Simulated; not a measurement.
```xyz
18

C    -0.188   -2.077   -0.667
B    -0.970   -0.774   -0.185
N    -0.408   -0.167    1.190
B    -0.082    1.189    0.395
C     1.464    1.575    0.413
N    -0.562    0.549   -0.997
H     0.901   -1.936   -0.697
H    -0.382   -2.929   -0.007
H    -0.498   -2.384   -1.671
H    -2.176   -0.869   -0.132
H     0.405   -0.644    1.558
H    -1.088   -0.079    1.931
H    -0.851    2.060    0.734
H     1.791    1.875    1.414
H     1.675    2.420   -0.250
H     2.115    0.749    0.097
H    -1.325    1.029   -1.451
H     0.179    0.414   -1.675
```

Total charge 0; spin multiplicity 1.

**Question.** List the r2SCAN/def2-TZVPP orbital energies in eV (the Gaussian-basis code of the program). (An estimate is asked.)

**Answer.** The program gave: Occupied: -385.65, -385.65, -271.76, -271.76, -179.63, -179.63, -23.99, -22.59, -17.52, -17.41, -14.41, -13.47, -12.66, -12.13, -10.33, -9.91, -9.81, -9.58, -9.06, -8.80, -8.42, -7.24, -6.99, -6.63. Lowest empty: 0.66, 1.12, 1.43, 1.94, 2.18, 2.62, 3.07, 3.09.
